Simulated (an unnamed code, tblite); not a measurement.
Forces on cis-Ni(NCS)2(en)2 (C₆H₁₆N₆NiS₂) at its PBE-D4/def2-SVP geometry. Total charge 0; triplet.

The xTB rows come from tblite. Single mean-field runs in def2-TZVP are fitted with def2-universal-jkfit. Another isomer (triplet) lies 0.51 eV lower at PBE0-D4/def2-TZVP; other spin states weren't run for this one.

GFN1-xTB (tblite), largest force 1.78 eV/Å:

```xyz
31
positions Å, forces eV/Å
C     1.873    1.980    1.764   -0.171   -0.383   -0.362
C     1.627    0.703   -2.723   -0.264    0.036    0.480
C    -1.166    0.731    2.374    0.140    0.145    0.555
C    -1.825    1.592    1.294   -0.736   -0.003   -0.040
C     0.669   -2.478   -0.977   -0.140   -0.670    0.283
C    -0.347   -1.891   -1.959   -0.018   -0.051   -0.588
N     1.954    0.974    1.108   -0.222    1.503    0.919
N     0.931    1.236   -1.899    1.037   -0.876   -1.141
N    -0.446   -0.403    1.752   -0.147   -0.510    0.424
N    -0.792    1.995    0.337    0.271    0.791   -0.105
N     1.567   -1.402   -0.549    0.819    0.047   -0.201
N    -1.041   -0.736   -1.345   -0.637   -0.091   -0.209
Ni    0.425    0.325   -0.117    0.811    0.623   -0.222
S     1.628    3.341    2.624    0.203   -1.197   -0.690
S     2.550   -0.136   -3.770   -0.840    0.713    0.868
H    -1.040   -1.241    1.710    0.282    0.591    0.154
H     0.384   -0.640    2.310   -0.629    0.196   -0.119
H    -1.921    0.402    3.121    0.320   -0.022   -0.409
H    -0.424    1.361    2.907   -0.214   -0.286   -0.230
H    -2.602    1.007    0.753    0.413    0.226    0.198
H    -2.345    2.450    1.777    0.382   -0.236   -0.286
H    -0.160    2.696    0.768   -0.605   -0.384   -0.180
H    -1.168    2.419   -0.520   -0.040   -0.143    0.691
H     2.199   -1.135   -1.327   -0.418   -0.398    0.463
H     2.163   -1.657    0.248   -0.368   -0.170   -0.579
H     1.195   -3.332   -1.462   -0.046    0.494    0.194
H     0.150   -2.886   -0.081    0.227    0.264   -0.373
H     0.209   -1.527   -2.848   -0.232   -0.054    0.352
H    -1.051   -2.679   -2.306    0.181    0.404    0.273
H    -1.921   -1.027   -0.899    0.552    0.047   -0.382
H    -1.275   -0.043   -2.067    0.091   -0.607    0.266
```

GFN2-xTB (tblite), largest force 2.53 eV/Å:

```
C -0.104 -1.109 -0.953
C -0.728 0.460 1.181
C 0.260 -0.071 0.456
C -0.475 0.063 -0.248
C 0.043 -0.396 0.368
C -0.160 0.148 -0.483
N -0.264 2.149 1.307
N 1.497 -1.201 -1.645
N -0.289 -0.158 0.559
N -0.111 0.625 0.129
N 0.511 -0.315 -0.245
N -0.387 -0.360 -0.373
Ni 0.593 0.455 -0.163
S 0.320 -1.084 -0.578
S -0.750 0.758 0.699
H 0.209 0.450 -0.002
H -0.396 0.101 -0.148
H 0.272 0.067 -0.354
H -0.340 -0.296 -0.294
H 0.406 0.210 0.249
H 0.308 -0.258 -0.202
H -0.398 -0.403 -0.213
H 0.009 -0.120 0.402
H -0.382 -0.193 0.427
H -0.242 -0.058 -0.340
H -0.109 0.410 0.147
H 0.194 0.249 -0.414
H -0.245 -0.150 0.453
H 0.235 0.320 0.216
H 0.459 0.062 -0.181
H 0.061 -0.356 0.240
```

PBE-D4/def2-TZVP (unnamed code), largest force 0.77 eV/Å:

```
C -0.020 -0.358 -0.253
C -0.248 0.140 0.328
C -0.070 0.257 0.331
C -0.417 -0.031 0.117
C -0.153 -0.408 0.042
C 0.117 -0.221 -0.344
N 0.025 0.637 0.425
N 0.449 -0.272 -0.552
N 0.041 -0.303 0.134
N 0.098 0.307 -0.108
N 0.339 0.032 -0.022
N -0.312 0.094 -0.061
Ni -0.037 -0.025 0.012
S 0.078 -0.221 -0.137
S -0.148 0.171 0.159
H 0.125 0.204 -0.009
H -0.174 0.077 -0.126
H 0.194 0.070 -0.219
H -0.180 -0.203 -0.144
H 0.218 0.149 0.124
H 0.165 -0.209 -0.126
H -0.141 -0.182 -0.097
H 0.061 -0.122 0.188
H -0.164 -0.050 0.182
H -0.163 0.044 -0.161
H -0.118 0.245 0.113
H 0.141 0.125 -0.223
H -0.176 -0.068 0.241
H 0.177 0.213 0.118
H 0.217 0.058 -0.084
H 0.077 -0.151 0.152
```

Wall times with 31 atoms in the input: PBE-D4/def2-TZVP single point in the unnamed code, 11 s on one NVIDIA H100 GPU, with 2 threads of AMD EPYC 7R13. The times give a sense of scale. The hosts and some GPUs were shared, and the unnamed code was a development build.
